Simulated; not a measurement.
Consider the substitution at a C–O bond: `C[O][W](=[S])(=[S])[Cl]` + `[OH][Mo](=[S])(=[S])[Cl]` → `C[O][Mo](=[S])(=[S])[Cl]` + `[OH][W](=[S])(=[S])[Cl]`.

Gas-phase electronic energies from the program, PBE0-D4/def2-TZVP geometries. CCSD(T)/CBS adds triple-zeta CCSD(T) − MP2 to the extrapolated MP2 energy (def2 sets, frozen cores). DFT in def2-TZVPP. B3LYP here is the variant with VWN-RPA as its local correlation; programs differ in this. def2 core potentials past Kr. For Mo, W outer-core shells are correlated without core-valence functions, which leaves a few kJ/mol of doubt a bond. One conformer a species, not always the lowest.

Task: Is it downhill or uphill in electronic energy at CCSD(T)/CBS, and by how much? (An estimate is asked.)

Result: the program gave: Nearly level: ΔE = -2.1 kJ/mol.

Task: What do these levels give: CAM-B3LYP-D4, ωB97X-V, ωB97M-V, revPBE, r2SCAN, PBE0, B3LYP, r2SCAN0, RPA@PBE/def2-TZVPP, CCSD/def2-SVP, CCSD(T)/def2-TZVPP, HF/def2-QZVPP? (Best estimate.)

Result: the program gave: CAM-B3LYP-D4 -0.2, ωB97X-V -0.3, ωB97M-V -0.5, revPBE -0.3, r2SCAN -0.9, PBE0 -0.5, B3LYP -0.1, r2SCAN0 -0.5, RPA@PBE/def2-TZVPP 0.4, CCSD/def2-SVP -1.1, CCSD(T)/def2-TZVPP -0.3, HF/def2-QZVPP 1.7 kJ/mol.

Largest T1 diagnostic among the species: 0.024, so the coupled-cluster value is less sure than usual.

Leaving LDA and LC-ωPBE aside and taking each functional with its dispersion term where it has one, the values, not all of them listed here, spread over 1.8 kJ/mol, from B97M-V to BHLYP-D4.

Wall-clock times of runs on species here (6 to 9 atoms): LC-wPBE/def2-TZVPP single point (3 runs), 2 to 4.9 s each; B3LYP-D4/def2-TZVPP single point (4 runs), 3.4 to 9.5 s each; wB97M-V/def2-TZVPP single point (4 runs), 8 to 22 s each; CCSD(T)/def2-TZVPP single point (4 runs), 2.9 to 11 min each. They ran on 4 threads of AMD EPYC 9R45 or Arm Neoverse V2. The hosts were shared, and the program was a development build.
